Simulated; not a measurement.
Pu3+, 91 electrons, occupied as [Hg] 5f5 6p5 7s1 (not the ground configuration). Method: Dirac Kohn-Sham, LDA (Slater exchange, Perdew-Zunger correlation), spin-unpolarised, spherical densities, finite nucleus; open shells fill j = l - 1/2 first; Fermi nuclear charge, rms radius 5.8948 fm; computed with a radial shooting solver on a logarithmic mesh with Libxc functionals.

Unscreened Slater integrals over Kohn-Sham orbitals (hartree). Large and small components are both included. Empty in this configuration: 5f7/2.

\begin{tabular}{lr}
integral & value \\ \hline
F0(7s1/2,7s1/2) & 0.28976 \\
F0(7s1/2,5f5/2) & 0.36025 \\
G3(7s1/2,5f5/2) & 0.026845 \\
F0(7s1/2,6p3/2) & 0.34376 \\
G1(7s1/2,6p3/2) & 0.046461 \\
F0(7s1/2,6p1/2) & 0.35093 \\
G1(7s1/2,6p1/2) & 0.029328 \\
F0(7s1/2,5f7/2) & 0.35924 \\
G3(7s1/2,5f7/2) & 0.028018 \\
F0(5f5/2,5f5/2) & 0.72221 \\
F2(5f5/2,5f5/2) & 0.35865 \\
F4(5f5/2,5f5/2) & 0.23347 \\
F0(5f5/2,6p3/2) & 0.57712 \\
F2(5f5/2,6p3/2) & 0.25669 \\
G2(5f5/2,6p3/2) & 0.16780 \\
G4(5f5/2,6p3/2) & 0.12468 \\
F0(5f5/2,6p1/2) & 0.63200 \\
G2(5f5/2,6p1/2) & 0.22444 \\
F0(5f5/2,5f7/2) & 0.71375 \\
F2(5f5/2,5f7/2) & 0.35414 \\
F4(5f5/2,5f7/2) & 0.23039 \\
G2(5f5/2,5f7/2) & 0.35373 \\
G4(5f5/2,5f7/2) & 0.23017 \\
G6(5f5/2,5f7/2) & 0.16861 \\
F0(6p3/2,6p3/2) & 0.51238 \\
F2(6p3/2,6p3/2) & 0.28146 \\
F0(6p3/2,6p1/2) & 0.54320 \\
G2(6p3/2,6p1/2) & 0.27988 \\
F0(6p3/2,5f7/2) & 0.57330 \\
F2(6p3/2,5f7/2) & 0.25844 \\
G2(6p3/2,5f7/2) & 0.17354 \\
G4(6p3/2,5f7/2) & 0.12822 \\
F0(6p1/2,6p1/2) & 0.58351 \\
F0(6p1/2,5f7/2) & 0.62689 \\
G4(6p1/2,5f7/2) & 0.16536 \\
F0(5f7/2,5f7/2) & 0.70558 \\
F2(5f7/2,5f7/2) & 0.35000 \\
F4(5f7/2,5f7/2) & 0.22762 \\
F6(5f7/2,5f7/2) & 0.16669 \\
\end{tabular}

Timing: the calculation behind this took 0.19 s (wall time) on one thread (processor not recorded).
